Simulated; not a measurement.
An input meant for nido-B6H10 (Et for H, site c on B) (C₂H₁₄B₆) (charge 0, singlet).

```yaml
crystal:
  periodic: [false, false, false]
  atoms:
    - {symbol: B, position_ang: [-1.024365, -0.504141, 0.898610]}
    - {symbol: B, position_ang: [-1.096873, 0.954027, 1.835417]}
    - {symbol: B, position_ang: [0.816379, 1.230209, -0.240352]}
    - {symbol: B, position_ang: [0.098747, 2.115040, 1.156111]}
    - {symbol: B, position_ang: [0.486672, 0.414291, 1.286262]}
    - {symbol: B, position_ang: [0.107511, -0.378149, -0.308207]}
    - {symbol: C, position_ang: [0.858459, -1.506042, -1.130892]}
    - {symbol: C, position_ang: [-0.007461, -2.131936, -2.230128]}
    - {symbol: H, position_ang: [-1.487697, -1.472262, 1.439162]}
    - {symbol: H, position_ang: [-1.598067, 1.109668, 2.913240]}
    - {symbol: H, position_ang: [1.831386, 1.582223, -0.774114]}
    - {symbol: H, position_ang: [0.591010, 3.044404, 1.729069]}
    - {symbol: H, position_ang: [1.343676, 0.022392, 2.030491]}
    - {symbol: H, position_ang: [1.142700, -2.288627, -0.402936]}
    - {symbol: H, position_ang: [1.807922, -1.142109, -1.562641]}
    - {symbol: H, position_ang: [0.519300, -2.942545, -2.759706]}
    - {symbol: H, position_ang: [-0.937790, -2.549909, -1.812959]}
    - {symbol: H, position_ang: [-0.300663, -1.385224, -2.987467]}
    - {symbol: H, position_ang: [-1.926570, 0.484340, 0.871690]}
    - {symbol: H, position_ang: [-1.204102, 2.211045, 1.249428]}
    - {symbol: H, position_ang: [0.078850, 2.388304, -0.131583]}
    - {symbol: H, position_ang: [-0.099031, 0.745031, -1.068505]}
basis:
  gaussian: {orbitals: def2-SVP}
magnetization: {spin_polarized: true, initial_magnetization: 3}
hamiltonian: {xc: {name: B97}}
scf: {lower_state_search: off}
output: {forces: true}
```

```sh
$ dft run in.yaml --threads 4 --pin off --events-out ev --progress --plain --max-ram 4787MiB
```

Shortened log:

```
Error: a molecule whose nuclei and cores have a total charge of 56 cannot have a net charge of 0 together with 3 unpaired electrons
```

**Question.** What is wrong with this run?

**Answer.** The number of unpaired electrons doesn't fit the electron count. The program refused the input.

Cost: the run behind this (22 atoms in its input) lasted 0.05 s of wall time on 4 threads of Arm Neoverse V2. The host was shared, and the program was a development build.
